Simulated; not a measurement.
```yaml
crystal:
  periodic: [false, false, false]
  atoms:
    - {symbol: C, position_ang: [-0.446020, 1.821192, -0.492980]}
    - {symbol: C, position_ang: [-0.711296, 1.186659, 0.642229]}
    - {symbol: h, position_ang: [-0.202832, -0.658724, 1.003919]}
    - {symbol: In, position_ang: [1.074084, -1.778702, -0.971795]}
    - {symbol: H, position_ang: [-0.747258, 2.852487, -0.657032]}
    - {symbol: H, position_ang: [0.083959, 1.343275, -1.312923]}
    - {symbol: H, position_ang: [-1.245641, 1.721094, 1.425867]}
    - {symbol: H, position_ang: [0.653280, -0.686261, 2.291959]}
    - {symbol: H, position_ang: [-1.480453, -1.458555, 1.351277]}
    - {symbol: H, position_ang: [1.412443, -0.925116, -2.439202]}
    - {symbol: H, position_ang: [1.609734, -3.417339, -0.841317]}
basis:
  gaussian: {orbitals: def2-SVPD}
magnetization: {spin_polarized: true, initial_magnetization: 0}
hamiltonian: {xc: {name: wPBEh}}
output: {forces: true}
```

```sh
$ dft run in.yaml --threads 2 --pin off --events-out ev --progress --plain --max-ram 4352MiB
```

It prints (some lines left out):

```
Error: YAML parse error: error: line 6 column 16: `h` is not an element symbol (H … Og, case-exact)
 --> <input>:6:16
4 |     - {symbol: C, position_ang: [-0.446020, 1.821192, -0.492980]}
5 |     - {symbol: C, position_ang: [-0.711296, 1.186659, 0.642229]}
6 |     - {symbol: h, position_ang: [-0.202832, -0.658724, 1.003919]}
7 |     - {symbol: In, position_ang: [1.074084, -1.778702, -0.971795]}
8 |     - {symbol: H, position_ang: [-0.747258, 2.852487, -0.657032]}
```

Task: What is wrong with this run?

Result: An element symbol is wrong. The program refused the input.
